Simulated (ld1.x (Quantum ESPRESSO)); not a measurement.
Configuration tests for Am (PAW)

americium, PAW, made with ld1.x (Quantum ESPRESSO) 7.5 (LDA (PZ), scalar-relativistic). Core [Xe] 4f14 5d10, reference 5f7 6s2 6p6 6d0 7s2 7p0. Waves: 6s (bound): rcut 1.75, rcutus 2.20 bohr; 7s (bound): rcut 1.75, rcutus 2.20 bohr; 6p (bound): rcut 2.30, rcutus 3.15 bohr; 7p (bound, empty): rcut 2.30, rcutus 3.15 bohr; 6d (bound, empty): rcut 2.60, rcutus 3.00 bohr; 6d channel at 2.75 Ry: rcut 2.60, rcutus 3.00 bohr; 5f (bound): rcut 1.05, rcutus 1.15 bohr; 5f channel at 0.15 Ry: rcut 1.05, rcutus 1.15 bohr. Local part: all-electron potential smoothed inside 1.10 bohr (lloc = -1). Core correction: a·sin(br)/r model core, default radius (ld1.x builds one for every PAW set, though the input has nlcc=.false.). Augmentation charge: PSQ, radius 0.95 bohr.

Energies are relative to the spin-unpolarised reference configuration 5f7 6s2 6p6 6d0 7s2 7p0; without spin polarisation the order of configurations can differ from experiment. Not all tests gave a result: test run stopped at test 8 of 9 (negative rho).

Its overlap operator is not positive definite in a basis up to 400 Ry (lowest eigenvalue p -0.95), so the file is unfit for use: the generalised eigenproblem breaks down once the basis is large enough, and its test numbers describe a broken file.

| valence configuration | charge | ΔE all-electron (eV) | error AE − PS (meV) |
| --- | --- | --- | --- |
| 5f7 6s2 6p6 6d0 7s1 7p0 | +1 | 6.646 | -6.2 |
| 5f7 6s2 6p6 6d0 7s0 7p0 | +2 | 18.786 | -18 |
| 5f6 6s2 6p6 6d0 7s0 7p0 | +3 | 41.720 | -243 |
| 5f8 6s2 6p6 6d0 7s0 7p0 | +1 | 8.296 | -124 |
| 5f7 6s2 6p5 6d0 7s2 7p0 | +1 | 27.684 | -80 |
| 5f6 6s2 6p6 6d1 7s1 7p0 | +1 | 9.883 | -87 |
| 5f7 6s2 6p6 6d0 7s1 7p1 | 0 | 3.193 | -4.1 |

Note: ghost state, extra bound levels that the all-electron valence spectrum of the same l lacks: s at -79.6 eV (p not tested). A true bound ghost makes a file unfit for plane-wave use.

The run behind this took 5.8 s of wall time on one thread (processor not recorded).
